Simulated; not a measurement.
A set of 12 reactions (ligand exchange), with CCSD(T)/CBS values in kJ/mol:

```
                                                                reaction      ΔE
                     `[NH2][SbH2]` + `O[SiH3]` → `[SiH3][O][SbH2]` + NH₃   -33.4
    `[SnH3][CH]1C[SiH2]1` + `[SiH3]S` → `[SiH3][S][SnH3]` + `C1C[SiH2]1`   -73.9
                                       `COB(C)F` + HI → `CB(F)I` + CH₃OH    74.7
             `[CH3][AlH][SiH2]F` + `FCS` → `[CH3][AlH][S]CF` + `F[SiH3]`  -127.2
                           `FBB([SiH3])Br` + H–F → `FB([SiH3])Br` + `BF`  -150.8
      `CC[NH][AlH2]` + `O[SiH2][AlH2]` → `[AlH2][O][SiH2][AlH2]` + `CCN`   -61.3
`[CH3][W]([OH])(=[S])=[S]` + `CNC` → `C[N](C)[W]([CH3])(=[S])=[S]` + H₂O   -15.9
             `[CH3][GeH]([Cl])[Cl]` + H₂S → `[CH3][GeH]([SH])[Cl]` + HCl    25.8
                                        `CBOC` + `CCO` → `CBOCC` + CH₃OH    -1.3
                 `C[S][Sn][NH2]` + `O[SiH3]` → `C[S][Sn][O][SiH3]` + NH₃   -51.9
        `[BH2][SnH]([CH3])[SiH3]` + HCl → `[CH3][SnH]([SiH3])[Cl]` + BH₃  -106.5
                             `CB(N)N` + `O[SiH3]` → `CB(N)O[SiH3]` + NH₃   -35.8
```

Calculated with an electronic-structure code (gas phase, PBE0-D4/def2-TZVP geometries, no zero-point term in ΔE). CCSD(T)/CBS adds triple-zeta CCSD(T) − MP2 to the extrapolated MP2 energy (def2 sets, frozen cores). This one scheme is used for every species. DFT in def2-TZVPP. Elements past krypton have def2 core potentials. For Br, Ge, I, Sb, Sn, W outer-core shells are correlated without core-valence functions, which leaves a few kJ/mol of doubt a bond. Scalar relativity is left out up to krypton. One conformer a species, not always the lowest.

**Question.** Give the mean, mean absolute and largest difference (level minus CCSD(T)/CBS, kJ/mol) for: PBE-D4, r2SCAN-D4, PBE0-D4, ωB97X-V, ωB97M-V, B2PLYP, PBE, PBE0, HF/def2-TZVPP, MP2/def2-TZVPP, SCS-MP2/def2-TZVPP, CCSD/def2-TZVPP, CCSD(T)/def2-TZVPP, HF/def2-QZVPP. (Best estimate.)

**Answer.** The program gave:
```
             level  mean  mean absolute  largest
            PBE-D4   4.2            6.1     16.2
         r2SCAN-D4   1.0            3.7     18.1
           PBE0-D4   3.1            4.4     12.3
           ωB97X-V   2.0            4.9     21.0
           ωB97M-V   1.4            4.7     18.3
            B2PLYP   0.5            4.5     15.7
               PBE   5.9            7.7     24.5
              PBE0   4.7            6.2     23.2
     HF/def2-TZVPP  -1.3           13.3     42.3
    MP2/def2-TZVPP  -2.1            4.3    -16.3
SCS-MP2/def2-TZVPP  -1.5            3.3    -11.8
   CCSD/def2-TZVPP   2.1            3.7      8.1
CCSD(T)/def2-TZVPP   1.5            2.6      7.1
     HF/def2-QZVPP  -2.0           13.7     41.8
```

The largest T1 diagnostic in the set is 0.022, for `[CH3][W]([OH])(=[S])=[S]` (customary mark 0.02).

CCSD(T)/CBS is a level of theory with its own doubt, and the functionals carry their triple-zeta basis error, so these figures describe this set and don't rank the functionals.

Wall-clock times of runs on species here (2 to 16 atoms): PBE-D4/def2-TZVPP single point (42 runs), 0.2 to 6 s each on 2 to 4 threads, plus one NVIDIA H100 GPU for 2 of the runs; r2SCAN-D4/def2-TZVPP single point (42 runs), 0.45 to 9 s each on 2 to 4 threads, plus one NVIDIA H100 GPU for 2 of the runs; B97M-V/def2-TZVPP single point (39 runs), 0.45 to 16 s each on 2 to 4 threads, plus one NVIDIA H100 GPU for 2 of the runs; wB97M-V/def2-TZVPP single point (42 runs), 0.55 to 19 s each on 2 to 4 threads, plus one NVIDIA H100 GPU for 2 of the runs; MP2/def2-QZVPP single point (31 runs), 3.7 to 47 s each on 2 to 4 threads, plus one NVIDIA H100 GPU for 3 of the runs; PBE0-D4/def2-TZVP vibrational analysis (38 runs), 0.8 s to 5 min each on 2 to 4 threads, plus one NVIDIA H100 GPU for 2 of the runs. They ran on various AMD EPYC, Arm Neoverse and Intel Xeon processors (where recorded). Some hosts and some GPUs were shared, and the program was a development build.
